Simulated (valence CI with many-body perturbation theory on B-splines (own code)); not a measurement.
## Level structure of Rn XV

Computed by configuration interaction combined with many-body perturbation theory (CI+MBPT): four valence electrons over a frozen Dirac-Fock core [Xe] 4f14, a basis of 7 s, 7 p, 8 d, 6 f, 4 g, 1 h functions for each j, with the one-electron correlation potential Σ1, the two-electron term Σ2, the three-electron term Σ3, Breit, model QED; selected CI, second order for the rest, scaled by the run's own slope (own B-spline code, finite nucleus).

No measured levels were compared; by estimate terms of the open shell hold to 2 to 4 % of their energy, and close levels can change places. Excitations out of the core, of the other parity, are not computed and may begin above about 60.5 eV (a cautious bound); beyond it only levels of the ground parity were kept, without lifetimes.

Levels 1 to 45 of 72, with energies above the lowest level, (5d3/2^4) J=0. "Leading %" is the weight of the configuration and term that name the level; weights of strongly mixed levels are sums over their largest components and can fall short. In the jj column 3d3/2^4 stands for four electrons in 3d with j = 3/2. Lifetimes count E1, E2, E3, M1 and M2 decay at the calculated energies, and are blank where another channel may lead or the interval is too uncertain; long ones can be off by a factor of two.

```tsv
No.	Configuration	Term	J	E (cm⁻¹)	Leading %	g	Leading jj	Lifetime
1	5d4	3P	0	0	54		5d3/2^4 (95 %)	
2	5d4	5D	1	32711	68	1.499	5d3/2^3 5d5/2 (95 %)	975 μs
3	5d4	5D	2	48777	63	1.338	5d3/2^3 5d5/2 (73 %)	8.04 ms
4	5d4	3F	4	51680	30	1.114	5d3/2^3 5d5/2 (94 %)	
5	5d4	5D	3	55161	40	1.237	5d3/2^3 5d5/2 (78 %)	156 ms
6	5d4	5D	0	80225	59		5d3/2^2 5d5/2^2 (93 %)	237 μs
7	5d4	5D	4	83965	42	1.160	5d3/2^2 5d5/2^2 (92 %)	907 μs
8	5d4	3F	2	85255	31	1.099	5d3/2^2 5d5/2^2 (77 %)	419 μs
9	5d4	3G	3	86749	46	1.085	5d3/2^2 5d5/2^2 (78 %)	787 μs
10	5d4	3H	5	93738	69	1.083	5d3/2^2 5d5/2^2 (99 %)	1.48 ms
11	5d4	3P	1	97051	51	1.184	5d3/2^2 5d5/2^2 (89 %)	531 μs
12	5d4	3H	6	98920	54	1.089	5d3/2^2 5d5/2^2 (98 %)	696 ms
13	5d4	3G	4	104770	60	1.032	5d3/2^2 5d5/2^2 (96 %)	3.06 ms
14	5d4	3F	3	105160	43	1.124	5d3/2^2 5d5/2^2 (91 %)	924 μs
15	5d4	3D	2	105980	37	1.115	5d3/2^2 5d5/2^2 (93 %)	2.32 ms
16	5d4	3F	2	123420	42	1.016	5d3/2^2 5d5/2^2 (86 %)	345 μs
17	5d4	3F	4	124340	50	1.232	5d3/2^2 5d5/2^2 (51 %)	538 μs
18	5d4	3F	3	134740	47	1.143	5d3/2 5d5/2^3 (92 %)	250 μs
19	5d4	1G	4	138340	37	1.106	5d3/2 5d5/2^3 (50 %)	397 μs
20	5d4	3D	1	141740	63	0.864	5d3/2 5d5/2^3 (92 %)	186 μs
21	5d4	3G	5	142360	69	1.148	5d3/2 5d5/2^3 (99 %)	542 μs
22	5d4	3P	2	142480	51	1.270	5d3/2^2 5d5/2^2 (76 %)	2.07 ms
23	5d4	1I	6	144720	54	1.075	5d3/2 5d5/2^3 (98 %)	587 μs
24	5d4	3P	0	152100	54		5d3/2 5d5/2^3 (69 %)	378 μs
25	5d4	3F	2	154870	56	1.013	5d3/2 5d5/2^3 (77 %)	270 μs
26	5d4	1F	3	157160	40	1.090	5d3/2 5d5/2^3 (95 %)	379 μs
27	5d4	3F	3	175750	68	1.064	5d3/2 5d5/2^3 (99 %)	468 μs
28	5d4	3P	1	175810	93	1.450	5d3/2 5d5/2^3 (96 %)	284 μs
29	5d4	1S	0	176090	60		5d3/2^2 5d5/2^2 (56 %)	
30	5d4	1G	4	179140	75	1.037	5d3/2 5d5/2^3 (89 %)	287 μs
31	5d4	1D	2	182340	62	1.112	5d3/2 5d5/2^3 (62 %)	346 μs
32	5d4	3F	4	193840	52	1.162	5d5/2^4 (89 %)	167 μs
33	5d4	1D	2	212010	54	1.030	5d5/2^4 (68 %)	164 μs
34	5d4	1S	0	249500	65		5d5/2^4 (75 %)	105 μs
35	5d3.6s	5F	1	553100	64	0.239	5d3/2^3 6s (89 %)	
36	5d3.6s	5F	2	558590	37	1.049	5d3/2^3 6s (90 %)	
37	5d3.6s	5F	3	589790	76	1.233	5d3/2^2 5d5/2 6s (94 %)	
38	5d3.6s	5F	2	593240	50	1.082	5d3/2^2 5d5/2 6s (89 %)	
39	5d3.6s	5P	1	601440	48	1.768	5d3/2^2 5d5/2 6s (94 %)	
40	5d3.6s	5F	4	602350	50	1.203	5d3/2^2 5d5/2 6s (85 %)	
41	5d3.6s	3F	2	602940	43	1.233	5d3/2^2 5d5/2 6s (98 %)	
42	5d3.6s	3G	5	606580	43	1.190	5d3/2^2 5d5/2 6s (92 %)	
43	5d3.6s	3G	3	609650	49	0.922	5d3/2^2 5d5/2 6s (94 %)	
44	5d3.6s	3P	1	611590	34	1.287	5d3/2^2 5d5/2 6s (91 %)	
45	5d3.6s	3H	4	612340	43	0.969	5d3/2^2 5d5/2 6s (96 %)
```

The ionisation energy to 5d3 4F_3/2 of the next ion comes out as 294.4 eV (NIST: 293 ± 3 eV (theoretical)). All 72 levels together are meant to be complete up to 488210 cm⁻¹.

Timing: the calculation behind this took 6.2 min of wall time on one thread of Intel Xeon at 2.3 GHz. The host was shared, so the time is rough.
